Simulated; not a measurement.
Species: Pu II. Configuration: [Rn] 5f6 7s1 (the NIST ground configuration). All-electron calculation, Dirac Kohn-Sham, Slater X-alpha with alpha = 0.943, spin-unpolarised, spherical densities, finite nucleus; open shells fill j = l - 1/2 first; Fermi nuclear charge, rms radius 5.8948 fm. Program: a radial shooting solver on a logarithmic mesh with Libxc functionals.

Radial electron density D(r) = 4 pi r^2 rho(r):

r (bohr),D(r) (e/bohr)
0.001003,25.93
0.001382,38.62
0.001888,55.43
0.0026,77.34
0.00358,102.6
0.004891,126.5
0.006736,143.9
0.009203,147.5
0.01267,137.9
0.01731,129.5
0.02384,142.4
0.03283,173.4
0.04486,181.4
0.06177,154.9
0.08439,156.7
0.1162,179.4
0.16,135.8
0.2187,115.6
0.3011,128.6
0.4114,74.94
0.5665,44.26
0.7801,35.80
1.066,20.21
1.468,11.50
2.005,5.218
2.761,1.515
3.772,0.4656
5.195,0.1182
7.154,0.01176
9.774,0.0003266

D(r) has 4 maxima, at r = 0.00850, 0.0408, 0.113, 0.280 bohr, and minima at 0.0175, 0.0713, 0.200 bohr, inside which lie 2.08, 10.83, 30.17 electrons.

Time and hardware: the calculation behind this took 0.21 s on one thread (processor not recorded).
